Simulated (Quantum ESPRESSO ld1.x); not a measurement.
The numbers below are computed, except where a source is named.
Rn61+, 25 electrons, occupied as [Ar] 3d7.

Level of theory: scalar-relativistic Kohn-Sham, LDA (Slater exchange, Perdew-Wang correlation), spin-polarised, spherical densities, point nucleus; open shells are filled with parallel spins first (ld1.x of Quantum ESPRESSO 7.5).

Energy parts (eV):
| part | energy |
|---|---|
| total | -545496.8 |
| kinetic | 637886.4 |
| electron-nucleus | -1252995.3 |
| Hartree | 76493.0 |
| exchange-correlation | -6880.9 |

Orbitals (lengths in bohr, moments of r in powers of bohr):
orbital  occ.  eigenvalue (eV)      <r^2>      <r>       <r^4>
1s up       1          -102687  0.0003150  0.01504   2.779e-07
1s down     1          -102686  0.0003150  0.01504   2.779e-07
2s up       1         -21974.2   0.004715  0.06303  0.00003859
2s down     1         -21958.2   0.004711  0.06300  0.00003853
2p up       3         -19254.7   0.004077  0.05774  0.00003291
2p down     3         -19241.0   0.004073  0.05771  0.00003284
3s up       1         -8098.25    0.02849   0.1579    0.001202
3s down     1         -8079.77    0.02854   0.1581    0.001207
3p up       3         -7317.93    0.02927   0.1590    0.001312
3p down     3         -7299.79    0.02933   0.1592    0.001318
3d up       5         -6642.06    0.02356   0.1426   0.0009326
3d down     2         -6619.82    0.02363   0.1428   0.0009391

The highest occupied level is 3d down at -6619.8 eV. Spin moment in Bohr magnetons: 3. The density falls to 0.001 e/bohr^3 at r = 0.53 bohr. For comparison, the ionisation energy in NIST's Atomic Spectra Database is 6646 eV (theoretical). In exact Kohn-Sham theory the highest level is minus the ionisation energy, but local and semilocal functionals leave it too shallow, through self-interaction and a potential that decays too fast; potentials with the right tail come closer. Summed over all electrons, <r^2> = 0.4324 bohr^2, which gives a Langevin (diamagnetic) susceptibility term of -0.342 x 10^-6 cm^3/mol.

Beside tabulated values, note that scalar-relativistic runs lack spin-orbit coupling.

Run time: the calculation behind this needed 0.79 s of wall time on one thread (processor not recorded).
